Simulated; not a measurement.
System: C2H3, net charge 1, singlet state. It need not be the lowest isomer of its formula. The structure is the hydrogen-bridged (non-classical) vinyl cation, protonated acetylene, of C2v symmetry.

Atoms: C1, C2, H3, H4, H5. Bonds: C1-C2, C1-H3, C2-H4; H5 bridges C1 and C2.

Optimised bond lengths (Å) and angles (degrees) at several levels: HF/def2-TZVP with the program; PBE/def2-TZVP with the program; B3LYP-D3(BJ)/def2-TZVP with the program.

```tsv
coordinate	HF/def2-TZVP	PBE/def2-TZVP	B3LYP-D3(BJ)/def2-TZVP
C1-C2	1.203	?	1.218
C1-H3	1.069	?	1.079
C2-C1-H3	178.9	?	179.5
```

### Question
Fill in the missing entries.

### Answer

- C1-C2, PBE/def2-TZVP: 1.229
- C1-H3, PBE/def2-TZVP: 1.087
- C2-C1-H3, PBE/def2-TZVP: 179.9
